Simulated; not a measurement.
Reactions of CH₈Si₂Te, SMILES `[SiH3]C[SiH2][TeH]`.

Program: an electronic-structure code. Geometries: PBE0-D4/def2-TZVP. ΔE: electronic, gas phase. CBS: MP2 limit from def2 TZ/QZ plus the TZ coupled-cluster correction, frozen cores. Functionals use def2-TZVPP. def2 core potentials past Kr. For Ge, I, Se, Te outer-core shells are correlated without core-valence functions, which leaves a few kJ/mol of doubt a bond. Scalar relativity is left out up to krypton. Each species was taken in one conformer, which may not be the lowest.

| reaction | B2PLYP (kcal/mol) | CCSD/CBS(def2) (kcal/mol) | CCSD(T)/CBS(def2) (kcal/mol) |
| --- | --- | --- | --- |
| `[SiH3]C[SiH2][TeH]` + `O[SiH2]C=S` → `[SiH3]C[SiH2]C=S` + `O[SiH2][TeH]` | 1.3 | 1.8 | 1.9 |
| `[SiH3]C[SiH2][TeH]` + `OC(O)F` → `OC(O)(F)[SiH3]` + `C[SiH2][TeH]` | 7.8 | 9.2 | 9.1 |
| `[SiH3]C[SiH2][TeH]` + `[CH3][GeH]([OH])[SeH]` → `[CH3][GeH]([OH])[TeH]` + `[SiH3]C[SiH2][SeH]` | -1.6 | -1.5 | -1.5 |
| `[SiH3]C[SiH2][TeH]` + `C#C[SiH2]O` → `C#C[SiH2]C[SiH3]` + `O[SiH2][TeH]` | -0.1 | 0.8 | 0.9 |
| `[SiH3]C[SiH2][TeH]` + `CCCF` → `CC[SiH2][TeH]` + `FCC[SiH3]` | 4.9 | 5.5 | 5.6 |
| `[SiH3]C[SiH2][TeH]` + `CC([SiH3])I` → `CC([SiH3])[TeH]` + `[SiH3]C[SiH2]I` | -8.4 | -8.4 | -8.1 |
| `[SiH3]C[SiH2][TeH]` + `[SiH3]I` → `[SiH3]C[SiH2]I` + `[SiH3][TeH]` | -1.3 | -0.7 | -0.5 |
| `[SiH3]C[SiH2][TeH]` + `[F][AlH][NH][SiH3]` → `[SiH3][NH][AlH][TeH]` + `F[SiH2]C[SiH3]` | -1.0 | -0.8 | -0.4 |
| `[SiH3]C[SiH2][TeH]` + `CO[SiH](O)O` → `CO[SiH](O)O[SiH3]` + `C[SiH2][TeH]` | -25.7 | -24.7 | -23.7 |
| `[SiH3]C[SiH2][TeH]` + `O[SiH](F)[SiH3]` → `F[SiH2]C[SiH3]` + `O[SiH]([SiH3])[TeH]` | 0.8 | 1.4 | 1.3 |

Largest T1 diagnostic: 0.015, for `O[SiH2]C=S`.

Wall-clock times of runs on species here (5 to 14 atoms): PBE0-D4/def2-TZVPP single point (27 runs), 1.5 to 8.5 s each on 2 to 4 threads, plus one NVIDIA H100 GPU for one of the runs; PBE0-D4/def2-TZVP vibrational analysis (15 runs), 46 s to 5 min each on 2 to 4 threads. They ran on various AMD EPYC, Arm Neoverse and Intel Xeon processors (where recorded). Some hosts and some GPUs were shared, so the times are rough. The program was a development build.
